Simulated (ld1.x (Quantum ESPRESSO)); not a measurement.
# neptunium (Np) RRKJ: all-electron and pseudo phase curves

Np (Z = 93), norm-conserving RRKJ (Kleinman–Bylander form), made with ld1.x (Quantum ESPRESSO) 7.5 (PW91, fully relativistic). Core [Xe] 4f14 5d10, reference 5f4 6s2 6p6 6d1 7s1.5 7p0 (charge +0.5). Waves: 6p (bound): rc 2.30 bohr; 6d (bound): rc 2.45 bohr; 5f (bound): rc 1.60 bohr; 6s (bound): rc 1.75 bohr. Local part: the s channel. Core correction: none.

Open shells are filled in proportion to 2j + 1 (rel_dist='average').

Occupied shells without a wave of their own: 7s. They enter only through the test configuration that unscreens the potential.

The phase is arctan(r·u′/u) with u = r·R(r), unwrapped; energies in Ry, scanned from -6 to 5 Ry. A pole is an energy at which the radial function vanishes at the test radius. The pseudo phase is shifted by a multiple of π to meet the all-electron one at the reference energy, and phase errors are pseudo minus all-electron; the curves can meet again beyond the range given. Levels narrower than the energy grid can be missing from the lists of poles.

```csv
channel,radius (bohr),reference energy (Ry),"poles, all-electron","poles, pseudo",unbroken range about the reference energy with phases within 0.05 rad,phase error 1 Ry above the reference energy (rad)
s,2.65,-3.87,"-3.70, 4.12","-3.70, 3.32",below -0.5,-0.001
p1/2,2.65,-2.52,-2.17,-2.17,below 0.6,-0.002
p3/2,2.65,-1.81,-1.17,-1.18,below 1.3,-0.002
d3/2,2.65,-0.39,1.27,1.24,below 3.4,-0.002
d5/2,2.65,-0.35,1.48,1.44,below 3.5,-0.003
f5/2,2.65,-0.56,-0.37,-0.37,below 1.8,+0.002
f7/2,2.65,-0.49,-0.28,-0.28,below 1.9,+0.002
```

An occupied level of the Bessel-basis test differs from the generator's by 0.78 Ry, so cutoffs and ghosts were not judged.

Phases in the f7/2 channel:

```
E (Ry)  all-electron  pseudo
 -6.00         1.419   1.419
 -5.48         1.413   1.413
 -4.96         1.405   1.405
 -4.44         1.395   1.395
 -3.92         1.384   1.384
 -3.40         1.371   1.371
 -2.88         1.353   1.353
 -2.36         1.330   1.330
 -1.84         1.293   1.293
 -1.32         1.222   1.223
 -0.80         0.901   0.902
 -0.28        -1.572  -1.572
  0.24        -1.794  -1.792
  0.76        -1.918  -1.915
  1.28        -2.099  -2.089
  1.80        -2.528  -2.490
  2.32        -3.554  -3.468
  2.84        -4.221  -4.178
  3.36        -4.460  -4.434
  3.88        -4.573  -4.554
  4.40        -4.641  -4.624
  4.92        -4.689  -4.672
```

Timing: the calculation behind this took 5.1 s of wall time on one thread (processor not recorded).
